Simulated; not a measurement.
HBO, SMILES `B=O` (charge 0, multiplicity 1).

Z-matrix (Å, degrees):
```
B
O 1 1.1990
H 1 1.1680 2 180.00
```
Charge 0, multiplicity 1.

Frozen-core energies in cc-pVDZ from the program at a geometry from B3LYP-D3(BJ)/def2-TZVP; the HF reference has <S^2> = 0.00 and the T1 diagnostic is 0.022.

| level | energy (Ha) |
|---|---|
| HF | -100.17404 |
| MP2 | -100.44169 |
| CCSD | -100.44926 |
| CCSD(T) | -100.45830 |

Question: Estimate the energies of CCSDT, CCSDT(Q) and CCSDTQ, and give each level's difference from CCSDTQ.

Answer: 
| level | energy (Ha) | difference from CCSDTQ (mHa) |
|---|---|---|
| MP2 | -100.44169 | 17.98 |
| CCSD | -100.44926 | 10.41 |
| CCSD(T) | -100.45830 | 1.37 |
| CCSDT | -100.45884 | 0.84 |
| CCSDT(Q) | -100.45987 | -0.20 |
| CCSDTQ | -100.45967 | 0.00 |
